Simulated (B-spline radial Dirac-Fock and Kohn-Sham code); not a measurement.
Auger parameter of californium: the M5 level and its strongest M5-NN line

Model: multi-electron Dirac-Fock with separately optimised hole states, Breit and Lamb-shift corrections added in first order. Program: a radial B-spline solver. The modified Auger parameter α′ is the binding energy plus the kinetic energy of the Auger electron; it does not depend on the energy zero. For free ions it tends to fall with charge, since less charge screens the final holes.

```
            species  configuration  binding 3d5/2 (eV)  Auger line  kinetic (eV)  α′ (eV)
               Cf³⁺   [Rn] 5f7 6d2              4300.5    N6N7 J=6        3088.9   7389.4
               Cf⁵⁺       [Rn] 5f7              4326.4    N6N7 J=6        3061.1   7387.5
Cf⁵⁺ (Watson 1.8 Å)       [Rn] 5f7              4286.4    N6N7 J=6        3101.1   7387.6
  Cf⁵⁺ (Watson 2 Å)       [Rn] 5f7              4290.4    N6N7 J=6        3097.1   7387.5
               Cf⁶⁺       [Rn] 5f6              4348.7    N6N7 J=6        3038.0   7386.7
               Cf⁷⁺       [Rn] 5f5              4372.2    N6N7 J=6        3013.9   7386.1
```

Values without a named source are computed, but for edge energies of neutral atoms, which are taken from tables.

Timing: of two of the runs behind this, the shorter needed 91 s of wall time and the longer 92 s, on one thread of AMD EPYC 7R43 (Zen 3) or Arm Neoverse N1. The hosts were shared, so the times are rough.
